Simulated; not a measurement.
Polarisabilities and homonuclear dispersion coefficients (atomic units). Level of theory: scalar-relativistic Kohn-Sham, LDA (Slater exchange, VWN5 correlation), spin-unpolarised, spherical densities, finite nucleus; Fermi nuclear charge, rms radius of each element as measured or else 0.836 A^(1/3) + 0.57 fm (a radial shooting solver on a logarithmic mesh with Libxc functionals). Response by self-consistent Sternheimer equations with the Hartree and adiabatic LDA kernel, the relativistic mass of each level held fixed and spin-orbit coupling left out. For heavy and open-shell atoms this level of theory can miss by tens of per cent. "Uncoupled" leaves out the induced potential. Quadrupole and octupole values are given only where no p, d or f shell is open.

Fm+: configuration [Rn] 5f12 7s1; alpha1 (bohr^3) 44.97; alpha1, uncoupled 75.95; C6 385.0
Ba2+: configuration [Xe]; alpha1 (bohr^3) 10.71; alpha1, uncoupled 18.16; alpha2 (bohr^5) 47.34; alpha3 (bohr^7) 398.9; C6 78.75; C8 1864
Zn3+: configuration [Ar] 3d9; alpha1 (bohr^3) 1.588; alpha1, uncoupled 1.955; C6 3.641
Rf+: configuration [Rn] 5f14 6d1 7s2; alpha1 (bohr^3) 44.11; alpha1, uncoupled 79.69; C6 460.2
Ir+: configuration [Xe] 4f14 5d7 6s1; alpha1 (bohr^3) 24.18; alpha1, uncoupled 43.93; C6 197.6
O: configuration [He] 2s2 2p4; alpha1 (bohr^3) 6.013; alpha1, uncoupled 7.211; C6 18.40; recommended alpha1 5.3 +/- 0.2
Ni3+: configuration [Ar] 3d7; alpha1 (bohr^3) 1.807; alpha1, uncoupled 2.229; C6 4.305

Recommended values: Schwerdtfeger and Nagle, table of static dipole polarisabilities (2023 update), measured or computed.

Beside tabulated values, note that spin-unpolarised runs miss the spin-polarisation part of the exchange energy of open shells.

Timing: 7 timed runs behind this needed 0.12 to 1.7 s of wall time each (median 0.53 s), on one thread (processor not recorded).
